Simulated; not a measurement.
The numbers below are computed, except where a source is named.
Initial-state core-level shifts of the curium ion Cm2+ when its valence configuration changes from [Rn] 5f8. Level of theory: Dirac Kohn-Sham, PBE, spin-unpolarised, spherical densities, point nucleus; open shells are shared between the two j in proportion to 2j + 1 (a radial shooting solver on a logarithmic mesh with Libxc functionals). Shifts are changes of the shell-averaged eigenvalues in eV (positive: less bound).

valence	2p	3d	5p	6p
5f7 6d1	-4.896	-5.218	-5.035	-2.650
5f6 6d2	-10.218	-10.929	-10.445	-5.302
5f6.5 6d1.5	-7.509	-8.018	-7.700	-3.979
5f7.5 6d0.5	-2.389	-2.542	-2.464	-1.321
5f7 7s1	-6.513	-6.815	-6.626	-4.155
5f6 7s2	-13.846	-14.516	-13.986	-8.514
5f7 7p1	-7.937	-8.231	-8.045	-5.527

Cost: 8 timed runs behind this took 0.3 to 0.34 s of wall time each (median 0.32 s), on one thread (processor not recorded).
